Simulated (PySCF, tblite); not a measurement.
Isomers of C4H11NOSi. Computed values, GFN2-xTB/tblite, gas phase, harmonic and unscaled. The method is semi-empirical: single wavenumbers can be off by several per cent or more. Modes of hydrogen on silicon can be 10 to 20 % off. One conformer each.

Electronic energies: PBE0/pcSseg-1 single points on the GFN2-xTB geometries (PySCF, gas phase).

```csv
SMILES,"electronic energy, lowest = 0 (kJ/mol)"
CO[C@@H]1CCN[SiH2]1,153.2
CO[Si]1(N)CCC1,0.0
C=CCN(C)[SiH2]O,80.8
O[SiH2]NC1CCC1,45.4
```

**Question.** How do GFN2-xTB zero-point energies change the relative energies?

**Answer.** 
```
             SMILES  ZPE (kJ/mol)  of it from modes above 1550 cm⁻¹  electronic (kJ/mol)  with ZPE, lowest = 0 (kJ/mol)  lowest mode (cm⁻¹)  rings
     CO[Si]1(N)CCC1         392.6                             203.1                  0.0                            0.0                  67      1
     O[SiH2]NC1CCC1         384.7                             195.4                 45.4                           37.6                  48      1
    C=CCN(C)[SiH2]O         375.3                             202.5                 80.8                           63.4                  49      0
CO[C@@H]1CCN[SiH2]1         383.0                             187.7                153.2                          143.6                  85      1
```

The zero-point energies span 17.3 kJ/mol, from `C=CCN(C)[SiH2]O` to `CO[Si]1(N)CCC1`. The order is unchanged.

**Question.** And how do the electronic energies of GFN2-xTB itself compare?

**Answer.** `CO[Si]1(N)CCC1` 109.7; `O[SiH2]NC1CCC1` 0.0; `C=CCN(C)[SiH2]O` 62.6; `CO[C@@H]1CCN[SiH2]1` 141.4 kJ/mol, lowest = 0. Against the energies above, taken from the same isomer `CO[Si]1(N)CCC1`, the largest difference is 155.1 kJ/mol.

**Question.** What do entropy and thermal enthalpy add at 298.15 K and 1 bar (rigid rotor, harmonic oscillator, one conformer each)?

**Answer.** 
```json
{"SMILES": "CO[Si]1(N)CCC1", "point group": "C1", "symmetry number": "1", "S (J/(mol K))": "404.7", "H − H(0) (kJ/mol)": "28.40", "ZPE + H − H(0) − TS (kJ/mol)": "300.4"}
{"SMILES": "O[SiH2]NC1CCC1", "point group": "C1", "symmetry number": "1", "S (J/(mol K))": "390.0", "H − H(0) (kJ/mol)": "25.88", "ZPE + H − H(0) − TS (kJ/mol)": "294.3"}
{"SMILES": "C=CCN(C)[SiH2]O", "point group": "C1", "symmetry number": "1", "S (J/(mol K))": "411.4", "H − H(0) (kJ/mol)": "29.12", "ZPE + H − H(0) − TS (kJ/mol)": "281.7"}
{"SMILES": "CO[C@@H]1CCN[SiH2]1", "point group": "C1", "symmetry number": "1", "S (J/(mol K))": "376.5", "H − H(0) (kJ/mol)": "25.35", "ZPE + H − H(0) − TS (kJ/mol)": "296.1"}
```

Wall time of the runs with 18 atoms in the input: PBE0/pcSseg-1 NMR shielding in PySCF (4 runs), 51 to 66 s each. They ran on one thread of Arm Neoverse N1 or Intel Xeon at 2.7 GHz. The hosts were shared with other jobs.
